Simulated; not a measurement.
Ionisation ladder of krypton, from Kr to Kr21+. Each ion is in the ground configuration listed by NIST, and IE = E(next ion) - E(this ion). Calculated with a radial shooting solver on a logarithmic mesh with Libxc functionals: scalar-relativistic Kohn-Sham, LDA (Slater exchange, VWN5 correlation), spin-polarised, spherical densities, finite nucleus; open shells are filled with parallel spins first; Fermi nuclear charge, rms radius 4.1884 fm.

| species | configuration | E (hartree) | IE, Delta-SCF (eV) | -e(HOMO) (eV) | HOMO | <r> HOMO (bohr) | IE, NIST (eV) | kind | error (eV) |
|---|---|---|---|---|---|---|---|---|---|
| Kr | [Kr] | -2786.83392 | 14.248 | 9.393 | 4p | 1.94 | 14.000 | exp. | +0.249 |
| Kr+ | [Ar] 3d10 4s2 4p5 | -2786.31031 | 24.662 | 19.300 | 4p down | 1.83 | 24.360 | exp. | +0.303 |
| Kr2+ | [Ar] 3d10 4s2 4p4 | -2785.40398 | 35.869 | 30.166 | 4p down | 1.74 | 35.84 | exp. | +0.031 |
| Kr3+ | [Ar] 3d10 4s2 4p3 | -2784.08582 | 51.183 | 44.752 | 4p up | 1.65 | 50.9 | exp. | +0.333 |
| Kr4+ | [Ar] 3d10 4s2 4p2 | -2782.20489 | 64.440 | 57.734 | 4p up | 1.59 | 64.7 | semi-emp. | -0.250 |
| Kr5+ | [Ar] 3d10 4s2 4p1 | -2779.83677 | 78.105 | 71.240 | 4p up | 1.54 | 78.5 | semi-emp. | -0.385 |
| Kr6+ | [Ar] 3d10 4s2 | -2776.96648 | 110.30 | 102.85 | 4s | 1.36 | 109.13 | theory | +1.2 |
| Kr7+ | [Ar] 3d10 4s1 | -2772.91289 | 127.60 | 120.00 | 4s up | 1.32 | 125.80 | exp. | +1.8 |
| Kr8+ | [Ar] 3d10 | -2768.22383 | 233.51 | 215.55 | 3d | 0.541 | 233 | semi-emp. | +0.5 |
| Kr9+ | [Ar] 3d9 | -2759.64246 | 270.66 | 251.85 | 3d down | 0.526 | 268 | theory | +2.7 |
| Kr10+ | [Ar] 3d8 | -2749.69588 | 309.45 | 289.84 | 3d down | 0.512 | 308 | theory | +1.4 |
| Kr11+ | [Ar] 3d7 | -2738.32381 | 349.78 | 329.42 | 3d down | 0.499 | 350 | theory | -0.2 |
| Kr12+ | [Ar] 3d6 | -2725.46973 | 391.53 | 370.49 | 3d down | 0.487 | 391 | theory | +0.5 |
| Kr13+ | [Ar] 3d5 | -2711.08140 | 447.23 | 424.68 | 3d up | 0.470 | 446 | theory | +1.2 |
| Kr14+ | [Ar] 3d4 | -2694.64595 | 493.45 | 470.17 | 3d up | 0.460 | 492 | theory | +1.5 |
| Kr15+ | [Ar] 3d3 | -2676.51187 | 541.11 | 517.13 | 3d up | 0.450 | 540 | theory | +1.1 |
| Kr16+ | [Ar] 3d2 | -2656.62645 | 590.12 | 565.49 | 3d up | 0.441 | 591 | theory | -0.9 |
| Kr17+ | [Ar] 3d1 | -2634.93991 | 640.38 | 615.15 | 3d up | 0.432 | 640 | theory | +0.4 |
| Kr18+ | [Ar] | -2611.40625 | 789.26 | 766.00 | 3p | 0.465 | 785.32 | semi-emp. | +3.9 |
| Kr19+ | [Ne] 3s2 3p5 | -2582.40149 | 836.29 | 812.94 | 3p down | 0.459 | 832 | semi-emp. | +4.7 |
| Kr20+ | [Ne] 3s2 3p4 | -2551.66837 | 883.18 | 860.00 | 3p down | 0.454 | 883 | semi-emp. | +0.4 |
| Kr21+ | [Ne] 3s2 3p3 | -2519.21214 | 944.52 | 919.88 | 3p up | 0.448 | 945 | semi-emp. | -0.5 |

Reference values: NIST Atomic Spectra Database (exp. = measured, semi-emp. = semi-empirical, theory = theoretical value adopted there). Errors are taken from the NIST values before rounding. The ionisation energy per charge of the ion left behind rises most, in proportion, at Kr8+ ([Ar] 3d10), from 15.949 to 25.946 eV. Against the entries that are not theoretical the mean signed error is +0.5 % and the largest +1.8 %. Open shells are spherical and high-spin; term and fine-structure splittings are not resolved.

Cost: 23 timed runs behind this took 0.1 to 0.17 s of wall time each (median 0.13 s), on one thread (processor not recorded).
